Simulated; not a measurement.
Reactions of `[CH3][GeH]([OH])[F]`.

Gas-phase electronic energies from the program, PBE0-D4/def2-TZVP geometries. CCSD(T)/CBS is the MP2 limit (def2-TZVPP, def2-QZVPP) plus CCSD(T) − MP2 in def2-TZVPP, frozen cores. This one scheme is used for every species, atoms too. Functionals use def2-TZVPP. No spin–orbit coupling; open shells (•) take unrestricted orbitals. Spin–orbit coupling would lower the free atoms: a little for C, F, O; clearly for Ge. def2 core potentials past Kr. For Ge, Te outer-core shells are correlated without core-valence functions, so the limit isn't a true one: a few kJ/mol of doubt a bond, and 10 to 20 or more in all where bonds break to atoms. Scalar relativity is left out up to krypton. One conformer a species, not always the lowest.

```tsv
reaction	B2PLYP (kJ/mol)	HF/CBS(def2) (kJ/mol)	PBE-D4 (kJ/mol)	CCSD(T)/CBS(def2) (kJ/mol)
`[CH3][GeH]([OH])[F]` → fluoromethane + `[OH][GeH]`	265	263	256	278
`[CH3][GeH]([OH])[F]` + NH₃ → `[CH3][GeH]([NH2])[OH]` + H–F	74	84	69	63
`[CH3][GeH]([OH])[F]` + `[TeH][Al]1[CH2][O]1` → `[CH3][GeH]([OH])[TeH]` + `[F][Al]1[CH2][O]1`	-41	-32	-38	-43
`[CH3][GeH]([OH])[F]` + HCl → `[CH3][GeH]([F])[Cl]` + H₂O	-35	-37	-40	-38
`[CH3][GeH]([OH])[F]` + NH₃ → `[NH2][GeH]([OH])[F]` + CH₄	-31	-37	-25	-27
`[CH3][GeH]([OH])[F]` + H₂ → `[OH][GeH2][F]` + CH₄	-26	-43	-20	-18
`[CH3][GeH]([OH])[F]` + tert-butylamine → `[CH3][GeH]([F])[NH]C(C)(C)C` + H₂O	31	45	22	17
`[CH3][GeH]([OH])[F]` + `CC(N)O` → `CNC(C)O` + `[OH][GeH2][F]`	81	75	78	84
`[CH3][GeH]([OH])[F]` → C• + F• + Ge• + 5 H• + O•	3184	2331	3250	3237
`[CH3][GeH]([OH])[F]` → `[CH3][GeH]` + `OF`	695	724	656	704
```

Largest T1 diagnostic: 0.016, for `[OH][GeH]`.

Wall-clock times of runs on species here (2 to 22 atoms): PBE-D4/def2-TZVPP single point (22 runs), 0.1 to 4.4 s each on 2 to 6 threads, plus one NVIDIA H100 GPU for one of the runs; PBE0-D4/def2-TZVP vibrational analysis (19 runs), 0.15 s to 5.1 min each on 2 to 4 threads. They ran on various AMD EPYC, Arm Neoverse and Intel Xeon processors (where recorded). Some hosts and some GPUs were shared, and the program was a development build.
